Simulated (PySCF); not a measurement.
C7H8.
Atom-mapped SMILES: `[CH:1]#[C:2][C@@H:3]1[CH2:4][C@@H:5]2[CH2:6][C@H:7]12` (hydrogens: H8 on C1; H9 on C3; H10, H11 on C4; H12 on C5; H13, H14 on C6; H15 on C7)

Theory: PySCF 2.14.0, PBE0-D3(BJ)/def2-SVP geometry optimisation, gas phase.

Problem. Give the optimised bond lengths and angles.

Solution. 
```tsv
bond	length (Å)
C1≡C2	1.212
C2–C3	1.454
C3–C4	1.565
C4–C5	1.523
C5–C6	1.495
C6–C7	1.493
C3–C7	1.535
C5–C7	1.520
C1–H8	1.074
C3–H9	1.101
C4–H10	1.098
C4–H11	1.101
C5–H12	1.092
C6–H13	1.093
C6–H14	1.096
C7–H15	1.092
```

A selection of angles:
```tsv
angle	degrees
C2–C1–H8	179.4
C1–C2–C3	178.7
C2–C3–C4	118.5
C2–C3–C7	117.9
C2–C3–H9	109.3
C4–C3–C7	88.9
C4–C3–H9	109.9
C7–C3–H9	110.7
C3–C4–C5	89.3
C3–C4–H10	111.4
C3–C4–H11	116.0
C5–C4–H10	113.8
C5–C4–H11	116.2
H10–C4–H11	109.0
C4–C5–C6	110.1
C4–C5–C7	91.1
C4–C5–H12	125.2
C6–C5–C7	59.4
C6–C5–H12	122.1
C7–C5–H12	128.4
C5–C6–C7	61.1
C5–C6–H13	115.4
C5–C6–H14	120.5
C7–C6–H13	115.0
C7–C6–H14	120.0
H13–C6–H14	114.5
C6–C7–H15	122.5
C3–C7–C6	110.5
C3–C7–C5	90.6
C3–C7–H15	124.2
C5–C7–C6	59.5
C5–C7–H15	129.6
```

Torsions: C2–C3–C4–C5 -122° (anticlinal); C3–C4–C5–C6 58° (synclinal); C4–C5–C6–C7 -79° (synclinal); C5–C6–C7–C3 78° (synclinal); C2–C3–C7–C6 65° (synclinal); C4–C5–C7–C6 113° (anticlinal).

The 3-membered ring C5–C6–C7 has internal angles of 59.4° to 61.1°. The 8 C–C bonds span 1.212 Å (C1≡C2, drawn triple) to 1.565 Å (C3–C4, drawn single), a spread of 0.353 Å. The 4-membered ring C3–C4–C5–C7 has internal angles of 88.9° to 91.1°; it is planar, 0.00 Å rms from its mean plane, widest ring torsion 1°. Of the pairs four or more bonds apart, C2···H14 is among the closest relative to their van der Waals radii: 2.81 Å, 97 % of the sum of Bondi's values.

Point group: C1 (no symmetry element, even within 0.4 Å). No PBE0-D3(BJ)/def2-SVP frequencies stand behind this structure, so it isn't proved a minimum.

Time and hardware: the PBE0-D3(BJ)/def2-SVP geometry optimisation behind this (15 atoms in its input) needed 83 s of wall time on one thread (processor not recorded).
